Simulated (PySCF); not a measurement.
**How a change of structure moves an absorption spectrum**

Computed with PySCF, TDDFT B3LYP/def2-SVPD, vertical, gas phase, core orbitals frozen in the response. Geometries: GFN2-xTB; one conformer of each isolated species. Triplets are in the Tamm–Dancoff approximation. 'Strongest' means the level of largest summed f among the lowest 8 singlets; it needn't be the same kind of state in each.

Parent: `Cc1ccnnn1` (4-methyl-1,2,3-triazine), with lowest singlet excitation energy 3.30 eV, HOMO–LUMO gap 4.61 eV, oscillator strength of the strongest level 0.05, S1–T1 gap 0.86 eV, mean static polarisability 64.8 au, LUMO energy -2.05 eV. Its spectrum: 3.30 eV (f 0.004); 3.62 eV (f 0.000); 4.02 eV (f 0.000); 4.39 eV (f 0.005); 5.90 eV (f 0.003).

(1) Give the shifts from the parent for: H replaced by CH3 (`Cc1cc(C)nnn1`); CH3 replaced by OCH3 (`COc1ccnnn1`); H replaced by OCH3 (`COc1cc(C)nnn1`); H replaced by CN (`Cc1cc(C#N)nnn1`); H replaced by CHO (`Cc1cc(C=O)nnn1`); CH3 replaced by CN (`N#Cc1ccnnn1`); CH3 replaced by COCH3 (`CC(=O)c1ccnnn1`); CH3 replaced by ethynyl (`C#Cc1ccnnn1`); H replaced by vinyl (`C=Cc1cc(C)nnn1`).

Answers

(1) 

```tsv
change	SMILES	Δ S1 (eV)	Δ gap (eV)	Δ f (strongest)	Δ S1−T1 (eV)	Δ α (au)	Δ LUMO (eV)
H replaced by CH3	Cc1cc(C)nnn1	-0.03	-0.04	-0.03	-0.02	+13.7	+0.12
CH3 replaced by OCH3	COc1ccnnn1	+0.04	+0.05	+0.07	-0.01	+6.0	+0.04
H replaced by OCH3	COc1cc(C)nnn1	+0.03	+0.03	-0.01	-0.02	+19.8	+0.16
H replaced by CN	Cc1cc(C#N)nnn1	-0.36	-0.46	+0.11	-0.26	+17.7	-1.09
H replaced by CHO	Cc1cc(C=O)nnn1	-0.67	-0.86	-0.02	-0.44	+16.3	-1.26
CH3 replaced by CN	N#Cc1ccnnn1	-0.40	-0.48	+0.12	-0.30	+3.8	-1.31
CH3 replaced by COCH3	CC(=O)c1ccnnn1	-0.50	-0.64	-0.01	-0.39	+14.1	-1.09
CH3 replaced by ethynyl	C#Cc1ccnnn1	-0.28	-0.39	+0.18	-0.25	+12.9	-0.61
H replaced by vinyl	C=Cc1cc(C)nnn1	-0.20	-0.37	+0.36	-0.22	+30.2	-0.21
```

S1 falls most with H replaced by CHO (-0.67 eV), and it rises most with CH3 replaced by OCH3 (+0.04 eV). S1 is simply the lowest singlet of each species and needn't be the same kind of state throughout. Over these 9 changes the shifts of S1 and of the HOMO–LUMO gap correlate with r = 0.99.

Lowest levels of each derivative:
- `Cc1cc(C)nnn1`: 3.27 eV (f 0.004); 3.75 eV (f 0.000); 4.03 eV (f 0.000)
- `COc1ccnnn1`: 3.34 eV (f 0.003); 4.00 eV (f 0.001); 4.25 eV (f 0.000)
- `COc1cc(C)nnn1`: 3.33 eV (f 0.004); 4.12 eV (f 0.000); 4.27 eV (f 0.000)
- `Cc1cc(C#N)nnn1`: 2.94 eV (f 0.001); 3.37 eV (f 0.003); 3.82 eV (f 0.001)
- `Cc1cc(C=O)nnn1`: 2.62 eV (f 0.001); 3.28 eV (f 0.000); 3.41 eV (f 0.003)
- `N#Cc1ccnnn1`: 2.90 eV (f 0.000); 3.34 eV (f 0.003); 3.76 eV (f 0.002)
- `CC(=O)c1ccnnn1`: 2.80 eV (f 0.000); 3.24 eV (f 0.000); 3.39 eV (f 0.003)
- `C#Cc1ccnnn1`: 3.01 eV (f 0.001); 3.37 eV (f 0.003); 3.86 eV (f 0.002)
- `C=Cc1cc(C)nnn1`: 3.10 eV (f 0.000); 3.34 eV (f 0.004); 3.97 eV (f 0.002)

Timing: 10 timed runs behind this (TDDFT B3LYP/def2-SVPD; inputs of 10 to 16 atoms) took 22 s to 1.9 min of wall time each (median 40 s), on one thread of Arm Neoverse V1 or Arm Neoverse V2 (where recorded). Some hosts were shared with other jobs.
